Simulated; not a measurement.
The numbers below are computed, except where a source is named.
Cd IV, 45 electrons, occupied as [Kr] 4d9. Code: a radial shooting solver on a logarithmic mesh with Libxc functionals. Model: Dirac Kohn-Sham, revPBE, spin-unpolarised, spherical densities, finite nucleus; open shells fill j = l - 1/2 first; Fermi nuclear charge, rms radius 4.6087 fm.

Spin-orbit splittings of the eigenvalues, e(l+1/2) - e(l-1/2), with zeta = 2 splitting/(2l+1) and mean radii in bohr:

shell  occ.  splitting (eV)  zeta (eV)  <r> j=l-1/2  <r> j=l+1/2
2p        6           192.4      128.3       0.1112       0.1164
3p        6           34.38      22.92       0.3494       0.3603
3d       10           6.986      2.795       0.3326       0.3361
4p        6           5.889      3.926       0.9327       0.9620
4d        9          0.7723     0.3089        1.189        1.202

Timing: the calculation behind this needed 0.14 s on one thread (processor not recorded).
